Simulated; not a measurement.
Reaction (formal exchange of groups at the Si–C bond): `[CH3][Al]([F])[CH2][SiH3]` + `CN[SiH2]F` → `F[SiH2]NC[SiH3]` + `[CH3][Al]([CH3])[F]`

Program: an electronic-structure code. Geometries: PBE0-D4/def2-TZVP. ΔE: electronic, gas phase. CBS: MP2 limit from def2 TZ/QZ plus the TZ coupled-cluster correction, frozen cores. DFT in def2-TZVPP. Each species was taken in one conformer, which may not be the lowest.

```tsv
species	B2PLYP energy (Eh)
`[CH3][Al]([F])[CH2][SiH3]`	-712.61348
`CN[SiH2]F`	-485.72963
`F[SiH2]NC[SiH3]`	-776.30045
`[CH3][Al]([CH3])[F]`	-422.03080
```

(1) Work out ΔE.

Largest T1 diagnostic among the species: 0.011.

Results:

(1) ΔE = (-776.30045) + (-422.03080) − (-712.61348) − (-485.72963) = 0.01186 Eh = +7.4 kcal/mol. CCSD(T)/CBS gives +7.2 kcal/mol.

In def2-TZVPP, CCSD(T) changes the Hartree–Fock value by −1.4 kcal/mol (the triples alone add −0.2 kcal/mol) and MP2 changes it by −1.1 kcal/mol. The D4 term adds −0.9 kcal/mol with B3LYP and −0.5 kcal/mol with PBE0; it sums over pairs of atoms, weighted by their polarisabilities, and B3LYP, whose exchange is more repulsive, gets the larger term.

B3LYP here is the variant with VWN-RPA as its local correlation; programs differ in this.

Wall times of runs on species here (10 to 13 atoms): PBE0-D4/def2-TZVPP single point (4 runs), 2.2 to 6.5 s each on 2 to 4 threads; PBE0-D4/def2-TZVP vibrational analysis (2 runs), 2.5 to 3.2 min each on 2 threads. They ran on various AMD EPYC, Arm Neoverse and Intel Xeon processors (where recorded). Some hosts were shared with other jobs. The program was a development build.
